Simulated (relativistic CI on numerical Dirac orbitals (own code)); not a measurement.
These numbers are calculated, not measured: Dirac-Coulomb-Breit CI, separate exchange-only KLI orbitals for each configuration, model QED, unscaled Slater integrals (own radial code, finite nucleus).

CI space (outside the closed core [Ar] 3d10): 4s2.4p6.4d10, 4s2.4p6.4d9.4f, 4s2.4p5.4d10.4f, 4s.4p6.4d10.4f, 4s2.4p6.4d9.5s, 4s2.4p6.4d9.5p, 4s2.4p6.4d9.5d, 4s2.4p5.4d10.5s, 4s2.4p6.4d9.5f, 4s2.4p5.4d10.5p, 4s2.4p6.4d9.5g, 4s2.4p6.4d9.6s, 4s2.4p5.4d10.5d, 4s.4p6.4d10.5s, 4s2.4p6.4d9.6p, 4s2.4p5.4d10.5f, 4s2.4p6.4d9.6d, 4p6.4d10.4f2, 4p6.4d9.4f3, 4p5.4d10.4f3, 4p6.4d9.4f2.5s, 4p6.4d9.4f2.5p, 4p6.4d9.4f2.5d. Double excitations out of closed p, d and f shells are left out; levels of such configurations are missing from the list, as are those of other unlisted configurations, and high levels can miss mixing partners. These lack a partner that the ground configuration has and come out too high: 4s2.4p5.4d10.5s, 4s2.4p6.4d9.5f, 4s2.4p5.4d10.5p, 4s2.4p6.4d9.5g, 4s2.4p6.4d9.6s.

At this charge energies of transitions that change n are usually good to better than 1 %, and those within a shell (Δn = 0) to a few per cent.

Outline of the computed level scheme of Cm LI. Lowest level of each configuration: 4s2.4p6.4d10 1S_0 at 0.00 eV; 4s2.4p6.4d9.4f 3P°_0 at 298.06 eV; 4s2.4p5.4d10.4f 3D_1 at 652.95 eV; 4s2.4p6.4d9.5s 3D_3 at 854.15 eV; 4s2.4p6.4d9.5p 3P°_2 at 935.99 eV.

Some strong electric-dipole decays among the lowest 45 levels: 4s2.4p6.4d9.4f 1P°_1 → 4s2.4p6.4d10 1S_0 (1.0e+13 s⁻¹); 4s2.4p6.4d9.5p 1P°_1 → 4s2.4p6.4d10 1S_0 (9.7e+12 s⁻¹); 4s2.4p5.4d10.4f 3G_3 → 4s2.4p6.4d9.4f 3H°_4 (9.2e+12 s⁻¹); 4s2.4p5.4d10.4f 3G_4 → 4s2.4p6.4d9.4f 3H°_5 (8.8e+12 s⁻¹); 4s2.4p6.4d9.5p 3D°_1 → 4s2.4p6.4d10 1S_0 (7.3e+12 s⁻¹); 4s2.4p5.4d10.4f 3F_2 → 4s2.4p6.4d9.4f 3F°_2 (5.5e+12 s⁻¹); 4s2.4p5.4d10.4f 3D_3 → 4s2.4p6.4d9.4f 3F°_3 (5.0e+12 s⁻¹); 4s2.4p5.4d10.4f 3D_3 → 4s2.4p6.4d9.4f 3D°_2 (4.7e+12 s⁻¹).

LS names give the leading component of a level, which can be under half, so a name can repeat, a term be missing and a line seem to break the LS rules.

Cost: the calculation behind this took 3.3 s (wall time) on one thread of Intel Xeon 6975P-C (Granite Rapids). The host was shared with other jobs.
